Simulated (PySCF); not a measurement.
Constitutional and geometric isomers with formula CH4OSi2. Gas-phase values, no solvent. One relaxed conformer stands for each flexible species; it need not be the lowest. Strings in code marks are SMILES.

Computed with PySCF 2.14.0 with TPSSh-D3(BJ)/def2-TZVP // B3LYP-D3(BJ)/def2-TZVP. All candidates: neutral, multiplicity 1. Excitations are Tamm–Dancoff values on a coarser integration grid. The basis has no diffuse functions, so Rydberg states are missing or too high.

```json
{
 "LUMO": "-2.97 eV",
 "S1 excitation (TDA)": "3.27 eV",
 "brightest of the four lowest singlets (TDA)": "5.14 eV"
}
```

**Question.** Name which member has these values.
A) `C1=[SiH][SiH2]O1`
B) `O=C[SiH]=[SiH2]` (O–C–Si–Si torsion 21°)
C) `O=[SiH]C=[SiH2]` (O–Si–C–Si torsion 0°)
D) `[SiH2]=[Si]1CO1`

**Answer.** C, `O=[SiH]C=[SiH2]` (O–Si–C–Si torsion 0°). The others give `O=C[SiH]=[SiH2]` (O–C–Si–Si torsion 21°): -3.15 eV, 2.71 eV, 3.66 eV; `C1=[SiH][SiH2]O1`: -2.51 eV, 4.18 eV, 4.18 eV; `[SiH2]=[Si]1CO1`: -2.91 eV, 4.03 eV, 4.13 eV
